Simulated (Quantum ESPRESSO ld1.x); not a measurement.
All-electron atom: the plutonium ion Pu+ in [Rn] 5f6 7s1 (the NIST ground configuration). Method: scalar-relativistic Kohn-Sham, PW91, spin-unpolarised, spherical densities, point nucleus; computed with ld1.x of Quantum ESPRESSO 7.5.

Normalised radial functions P(r) = r R(r), r in bohr:

r	5s	6s
0.0005339	0.1081	0.0481
0.0008628	0.1473	0.0655
0.001383	0.1947	0.0866
0.002235	0.2477	0.1101
0.003613	0.2917	0.1297
0.005792	0.2963	0.1317
0.00936	0.2108	0.0936
0.01513	-0.0142	-0.0066
0.02425	-0.3233	-0.1440
0.03919	-0.4333	-0.1919
0.06334	0.0515	0.0253
0.1015	0.6330	0.2801
0.1641	-0.0908	-0.0548
0.2652	-0.8722	-0.3618
0.4252	0.7155	0.3903
0.6871	1.4439	0.2132
1.11	0.4002	-0.9287
1.78	0.0211	-0.7310
2.877	0.0001	-0.1442
4.649	0.0000	-0.0061
7.454	0.0000	0.0000
12.05	0.0000	0.0000

5s: eigenvalue -343.57 eV, 4 radial nodes at r = 0.0148, 0.0613, 0.159, 0.360 bohr, <r> = 0.639 bohr, 90 % of the charge inside 0.901 bohr. 6s: eigenvalue -55.291 eV, 5 radial nodes at r = 0.0148, 0.0611, 0.157, 0.345, 0.746 bohr, <r> = 1.42 bohr, 90 % of the charge inside 2.02 bohr.

Timing: the run behind this needed 0.93 s (wall time) on one thread (processor not recorded).
